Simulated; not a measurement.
All-electron atom: the gallium ion Ga10+ in [Ne] 3s1 3p6 3d(3/2: 4, 5/2: 0) (not the ground configuration).

Calculated with a radial shooting solver on a logarithmic mesh with Libxc functionals: Dirac Kohn-Sham, PBE, spin-unpolarised, spherical densities, finite nucleus; Fermi nuclear charge, rms radius 3.9973 fm.

Energy parts (hartree):
total: -1898.98457
kinetic: 1937.88795
electron-nucleus: -4372.88884
Hartree: 602.58723
exchange-correlation: -66.57091

Orbitals (lengths in bohr, moments of r in powers of bohr):
[
 {"orbital": "1s1/2", "occ.": "2", "eigenvalue (hartree)": "-385.9862", "<r^2>": "0.003179", "small-component weight": "1.25e-02"},
 {"orbital": "2s1/2", "occ.": "2", "eigenvalue (hartree)": "-56.54438", "<r^2>": "0.05565", "small-component weight": "2.42e-03"},
 {"orbital": "2p1/2", "occ.": "2", "eigenvalue (hartree)": "-51.23519", "<r^2>": "0.04335", "small-component weight": "2.41e-03"},
 {"orbital": "2p3/2", "occ.": "4", "eigenvalue (hartree)": "-50.21690", "<r^2>": "0.04483", "small-component weight": "2.36e-03"},
 {"orbital": "3s1/2", "occ.": "1", "eigenvalue (hartree)": "-14.40605", "<r^2>": "0.4165", "small-component weight": "6.46e-04"},
 {"orbital": "3p1/2", "occ.": "2", "eigenvalue (hartree)": "-12.64712", "<r^2>": "0.4215", "small-component weight": "6.10e-04"},
 {"orbital": "3p3/2", "occ.": "4", "eigenvalue (hartree)": "-12.47978", "<r^2>": "0.4314", "small-component weight": "6.00e-04"},
 {"orbital": "3d3/2", "occ.": "4", "eigenvalue (hartree)": "-9.55654", "<r^2>": "0.4106", "small-component weight": "5.18e-04"},
 {"orbital": "3d5/2", "occ.": "0", "eigenvalue (hartree)": "-9.52816", "<r^2>": "0.4134", "small-component weight": "5.16e-04"}
]

The highest occupied level is 3d3/2 at -260.05 eV. The electron density at the nucleus is 2.808e+04 e/bohr^3.

Cost: the run behind this took 0.11 s of wall time on one thread (processor not recorded).
